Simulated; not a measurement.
Bh, configuration [Hg] 5f14 6p5 6d6 7s2 (not the ground configuration).

Method: Dirac Kohn-Sham, revPBE, spin-unpolarised, spherical densities, point nucleus; open shells fill j = l - 1/2 first; computed with a radial shooting solver on a logarithmic mesh with Libxc functionals.

Energy parts (eV):
part                       energy
total                 -1139749.59
kinetic                1575247.75
electron-nucleus      -3109625.50
Hartree                 412129.75
exchange-correlation    -17501.60

Orbitals (lengths in bohr, moments of r in powers of bohr):
| orbital | occ. | eigenvalue (eV) | <r^4> | small-component weight |
|---|---|---|---|---|
| 1s1/2 | 2 | -170172.3 | 8.183e-08 | 1.85e-01 |
| 2s1/2 | 2 | -33821.29 | 0.00001016 | 4.51e-02 |
| 2p1/2 | 2 | -32718.28 | 5.511e-06 | 4.52e-02 |
| 2p3/2 | 4 | -24298.00 | 0.00001446 | 3.52e-02 |
| 3s1/2 | 2 | -8933.688 | 0.0003646 | 1.58e-02 |
| 3p1/2 | 2 | -8442.626 | 0.0003008 | 1.57e-02 |
| 3p3/2 | 4 | -6427.057 | 0.0006036 | 1.27e-02 |
| 3d3/2 | 4 | -5718.179 | 0.0003671 | 1.26e-02 |
| 3d5/2 | 6 | -5356.047 | 0.0004403 | 1.20e-02 |
| 4s1/2 | 2 | -2479.311 | 0.006941 | 6.04e-03 |
| 4p1/2 | 2 | -2250.806 | 0.006828 | 5.93e-03 |
| 4p3/2 | 4 | -1687.331 | 0.01250 | 4.79e-03 |
| 4d3/2 | 4 | -1347.496 | 0.01208 | 4.56e-03 |
| 4d5/2 | 6 | -1252.672 | 0.01404 | 4.32e-03 |
| 4f5/2 | 6 | -805.4665 | 0.01204 | 3.97e-03 |
| 4f7/2 | 8 | -778.1354 | 0.01292 | 3.86e-03 |
| 5s1/2 | 2 | -608.8040 | 0.1056 | 2.21e-03 |
| 5p1/2 | 2 | -511.3326 | 0.1188 | 2.09e-03 |
| 5p3/2 | 4 | -356.5873 | 0.2191 | 1.64e-03 |
| 5d3/2 | 4 | -219.1296 | 0.3087 | 1.40e-03 |
| 5d5/2 | 6 | -196.8167 | 0.3646 | 1.31e-03 |
| 5f5/2 | 6 | -39.3117 | 1.131 | 8.58e-04 |
| 5f7/2 | 8 | -35.2152 | 1.275 | 8.20e-04 |
| 6s1/2 | 2 | -98.7309 | 2.150 | 5.96e-04 |
| 6p1/2 | 2 | -66.7774 | 3.141 | 5.01e-04 |
| 6p3/2 | 3 | -38.7212 | 7.221 | 3.35e-04 |
| 6d3/2 | 4 | -5.8205 | 48.25 | 1.54e-04 |
| 6d5/2 | 2 | -4.0945 | 76.13 | 1.28e-04 |
| 7s1/2 | 2 | -7.4152 | 134.6 | 7.67e-05 |
| 7p1/2 | 0 | -2.2896 | 588.1 | 3.87e-05 |

The highest occupied level is 6d5/2 at -4.094 eV. Summed over all electrons, <r^2> = 84.62 bohr^2, which gives a Langevin (diamagnetic) susceptibility term of -67 x 10^-6 cm^3/mol. The density falls to 0.001 e/bohr^3 at r = 4.67 bohr.

Run time: the calculation behind this took 0.36 s (wall time) on one thread (processor not recorded).
